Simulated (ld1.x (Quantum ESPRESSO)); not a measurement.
## Cutoff test, osmium, PAW

```
Element                 : Os (Z = 76)
Generator               : ld1.x (Quantum ESPRESSO) 7.5
Type                    : PAW
Functional              : PBE
Relativity              : scalar-relativistic
Frozen core             : [Kr] 4d10 4f14
Valence charge          : 16
Reference configuration : 5s2 5p6 5d6 6s1 6p0 (charge +1)
Partial waves           : 5s (bound): rcut 1.30, rcutus 1.75 bohr; 6s (bound): rcut 1.30, rcutus 1.75 bohr; 5p (bound): rcut 1.50, rcutus 1.80 bohr; 6p (bound, empty): rcut 1.50, rcutus 1.80 bohr; 5d (bound): rcut 1.85, rcutus 2.45 bohr; 5d channel at -0.25 Ry: rcut 1.85, rcutus 2.45 bohr
Local potential         : all-electron potential smoothed inside 1.35 bohr (lloc = -2)
Core correction         : Bessel-smoothed model core, default radius (core density twice the valence density)
Augmentation charge     : PSQ, inside the norm-conserving radii
```

The pseudo-atom Hamiltonian at the reference potential is diagonalised in spherical Bessel functions j_l(qr) that vanish at 20 bohr, with q² up to the cutoff. All-electron valence levels (Ry): 5s -7.3205, 6s -0.9658, 5p -4.3304, 6p -0.5218, 5d -1.0392.

**Question.** How do the lowest levels (Ry) of each channel move with the cutoff, and are there ghosts?

**Answer.**

```json
{"cutoff (Ry)": "8", "s #1": "-7.1245", "s #2": "-0.8325", "p #1": "-3.8322", "p #2": "-0.4297", "p #3": "-0.1288", "d #1": "-0.9219", "d #2": "-0.2986", "d #3": "-0.0997", "f #1": "-0.0568", "f #2": "0.0343", "Σ f·Δε (mRy)": "4218.0"}
{"cutoff (Ry)": "10", "s #1": "-7.2302", "s #2": "-0.8642", "p #1": "-4.0605", "p #2": "-0.4510", "p #3": "-0.1336", "d #1": "-1.0130", "d #2": "-0.2995", "d #3": "-0.0998", "f #1": "-0.0569", "f #2": "0.0341", "Σ f·Δε (mRy)": "2058.0"}
{"cutoff (Ry)": "12", "s #1": "-7.2834", "s #2": "-0.8886", "p #1": "-4.1938", "p #2": "-0.4660", "p #3": "-0.1369", "d #1": "-1.0333", "d #2": "-0.3153", "d #3": "-0.1035", "f #1": "-0.0569", "f #2": "0.0339", "Σ f·Δε (mRy)": "1005.8"}
{"cutoff (Ry)": "18", "s #1": "-7.3187", "s #2": "-0.9336", "p #1": "-4.3127", "p #2": "-0.4879", "p #3": "-0.1417", "d #1": "-1.1651", "d #2": "-1.0375", "d #3": "-0.1633", "f #1": "-0.0570", "f #2": "0.0337", "Σ f·Δε (mRy)": "152.0"}
{"cutoff (Ry)": "21", "s #1": "-7.3196", "s #2": "-0.9470", "p #1": "-4.3240", "p #2": "-0.4943", "p #3": "-0.1431", "d #1": "-1.1916", "d #2": "-1.0380", "d #3": "-0.1652", "f #1": "-0.0570", "f #2": "0.0336", "Σ f·Δε (mRy)": "65.6"}
{"cutoff (Ry)": "25", "s #1": "-7.3197", "s #2": "-0.9567", "p #1": "-4.3292", "p #2": "-0.5040", "p #3": "-0.1453", "d #1": "-1.1933", "d #2": "-1.0387", "d #3": "-0.1654", "f #1": "-0.0570", "f #2": "0.0336", "Σ f·Δε (mRy)": "20.5"}
{"cutoff (Ry)": "30", "s #1": "-7.3200", "s #2": "-0.9638", "p #1": "-4.3297", "p #2": "-0.5137", "p #3": "-0.1475", "d #1": "-1.2117", "d #2": "-1.0391", "d #3": "-0.1654", "f #1": "-0.0570", "f #2": "0.0336", "Σ f·Δε (mRy)": "7.4"}
{"cutoff (Ry)": "35", "s #1": "-7.3204", "s #2": "-0.9655", "p #1": "-4.3299", "p #2": "-0.5198", "p #3": "-0.1489", "d #1": "-1.2348", "d #2": "-1.0391", "d #3": "-0.1654", "f #1": "-0.0570", "f #2": "0.0336", "Σ f·Δε (mRy)": "4.0"}
{"cutoff (Ry)": "45", "s #1": "-7.3204", "s #2": "-0.9656", "p #1": "-4.3303", "p #2": "-0.5215", "p #3": "-0.1493", "d #1": "-1.2501", "d #2": "-1.0392", "d #3": "-0.1654", "f #1": "-0.0570", "f #2": "0.0336", "Σ f·Δε (mRy)": "1.0"}
{"cutoff (Ry)": "50", "s #1": "-7.3205", "s #2": "-0.9657", "p #1": "-4.3303", "p #2": "-0.5215", "p #3": "-0.1493", "d #1": "-1.2505", "d #2": "-1.0392", "d #3": "-0.1654", "f #1": "-0.0570", "f #2": "0.0336", "Σ f·Δε (mRy)": "0.7"}
{"cutoff (Ry)": "55", "s #1": "-7.3205", "s #2": "-0.9658", "p #1": "-4.3303", "p #2": "-0.5215", "p #3": "-0.1493", "d #1": "-1.2506", "d #2": "-1.0392", "d #3": "-0.1654", "f #1": "-0.0570", "f #2": "0.0336", "Σ f·Δε (mRy)": "0.6"}
{"cutoff (Ry)": "400", "s #1": "-7.3205", "s #2": "-0.9659", "p #1": "-4.3304", "p #2": "-0.5218", "p #3": "-0.1494", "d #1": "-1.2510", "d #2": "-1.0392", "d #3": "-0.1654", "f #1": "-0.0570", "f #2": "0.0336", "Σ f·Δε (mRy)": "0.0"}
```

Result: ghost state, extra bound levels that the all-electron valence spectrum of the same l lacks: d at -17.0 eV (a true bound ghost makes a file unfit for plane-wave use); 10 mRy is reached at 30 Ry and 1 mRy at 45 Ry.

Test run stopped at test 3 of 7 (negative rho).

The calculation behind this took 1.9 s (wall time) on one thread (processor not recorded).
